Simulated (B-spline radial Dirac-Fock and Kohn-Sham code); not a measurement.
Magnetic form factor of the 3d shell of Ac⁶³⁺

System: actinium as Ac⁶³⁺, [Ar] 3d8.

Input file task.json (cfg lists n, l and occupation; rrms is the nuclear radius in fm):

```json
{"items": [{
  "Z": 89,
  "q": 63,
  "cfg": [[1, 0, 2], [2, 0, 2], [2, 1, 6], [3, 0, 2], [3, 1, 6], [3, 2, 8]],
  "A": 227,
  "rrms": 5.6697,
  "do": ["scatter"],
  "s": [0.0, 0.09, 0.11, 0.14, 0.16, 0.2, 0.24, 0.29, 0.35, 0.42, 0.51, 0.61, 0.74, 0.89, 1.08, 1.3, 1.57, 1.9, 2.29, 2.77, 3.34, 4.04, 4.88],
  "pz": [0, 0.1, 0.14, 0.21, 0.3, 0.43, 0.61, 0.88, 1.3, 1.8, 2.6, 3.8, 5.4, 7.8, 11.0, 16.0, 23.0, 33.0, 48.0, 69.0, 99.0],
  "hv_scatter": [1000, 2000, 5000, 8047.8, 17479.3, 20000, 200000, 500000]
}]}
```

Launch: `python xray_run.py task.json out`

Level of theory: relativistic Hartree-Fock (Dirac-Fock) wave functions, averaged over the configuration; a radial atomic solver. ⟨j_K⟩ is the integral of the 3d radial density with the spherical Bessel function j_K(4πsr), s = sin θ/λ.

```
s (Å⁻¹)    ⟨j0⟩    ⟨j2⟩    ⟨j4⟩
      0  1.0000  0.0000  0.0000
   0.09  0.9987  0.0005  0.0000
   0.11  0.9980  0.0008  0.0000
   0.14  0.9968  0.0013  0.0000
   0.16  0.9959  0.0017  0.0000
    0.2  0.9936  0.0026  0.0000
   0.24  0.9907  0.0037  0.0000
   0.29  0.9865  0.0054  0.0000
   0.35  0.9804  0.0078  0.0000
   0.42  0.9719  0.0112  0.0001
   0.51  0.9588  0.0163  0.0001
   0.61  0.9416  0.0231  0.0002
   0.74  0.9153  0.0332  0.0005
   0.89  0.8798  0.0468  0.0010
   1.08  0.8282  0.0660  0.0020
    1.3  0.7610  0.0900  0.0040
   1.57  0.6713  0.1204  0.0078
```

Radial moments of the shell: ⟨r²⟩ = 0.02195, ⟨r⁴⟩ = 0.0008120, ⟨r⁶⟩ = 4.548e-05 in powers of bohr.

Values without a named source are computed, but for edge energies of neutral atoms, which are taken from tables.
